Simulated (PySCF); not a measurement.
Mean polarisability (bohr³) of eight silicon and germanium compounds: PBE beside r2SCAN, computed with PySCF for isolated molecules in the bases named; differences from unrounded values. The eight are the first of their class met in an unordered collection, after screening for sound electronic states; none was chosen by its value. Each molecule has one DFT geometry for both levels.

| molecule | basis | r2SCAN |
|---|---|---|
| C2H9FSi2, SMILES C[SiH2][Si@H](C)F | def2-TZVP | 79.5 |
| CH6BClGeO, SMILES CO[B](Cl)[GeH3] | def2-TZVP | 76.6 |
| H7NOSi2, SMILES N[SiH2]O[SiH3] | def2-TZVP | 61.4 |
| Si(F)2(H)(nPr) (C3H8F2Si), SMILES CCC[SiH](F)F | def2-TZVP | 60.4 |
| C₂H₄ClNSi, SMILES N#CC[SiH2]Cl | def2-TZVP | 63.1 |
| CH₅ClF₂Si₂, SMILES FC[Si@H](F)[SiH2]Cl | def2-TZVP | 76.7 |
| Ge(Cl)(OH)2(OMe) (CH5ClGeO3), SMILES [O](C)[Ge]([OH])([OH])[Cl] | def2-TZVP | 62.7 |
| Si(CCH)(F)2(Me) (C3H4F2Si), SMILES C#C[Si](C)(F)F | def2-TZVP | 54.0 |

Estimate the PBE values and say how PBE differs from r2SCAN over the set. (An estimate is asked for; the answer gives what the named calculation found.)


```json
[
 {"molecule": "C2H9FSi2, SMILES C[SiH2][Si@H](C)F", "PBE": "81.9", "difference": "2.4"},
 {"molecule": "CH6BClGeO, SMILES CO[B](Cl)[GeH3]", "PBE": "78.7", "difference": "2.1"},
 {"molecule": "H7NOSi2, SMILES N[SiH2]O[SiH3]", "PBE": "63.7", "difference": "2.3"},
 {"molecule": "Si(F)2(H)(nPr) (C3H8F2Si), SMILES CCC[SiH](F)F", "PBE": "62.1", "difference": "1.7"},
 {"molecule": "C₂H₄ClNSi, SMILES N#CC[SiH2]Cl", "PBE": "64.7", "difference": "1.7"},
 {"molecule": "CH₅ClF₂Si₂, SMILES FC[Si@H](F)[SiH2]Cl", "PBE": "79.3", "difference": "2.6"},
 {"molecule": "Ge(Cl)(OH)2(OMe) (CH5ClGeO3), SMILES [O](C)[Ge]([OH])([OH])[Cl]", "PBE": "64.9", "difference": "2.2"},
 {"molecule": "Si(CCH)(F)2(Me) (C3H4F2Si), SMILES C#C[Si](C)(F)F", "PBE": "55.6", "difference": "1.7"}
]
```
PBE lies below r2SCAN in 0 and above it in 8 of the eight; the mean signed difference is 2.1 and the largest 2.6 bohr³.
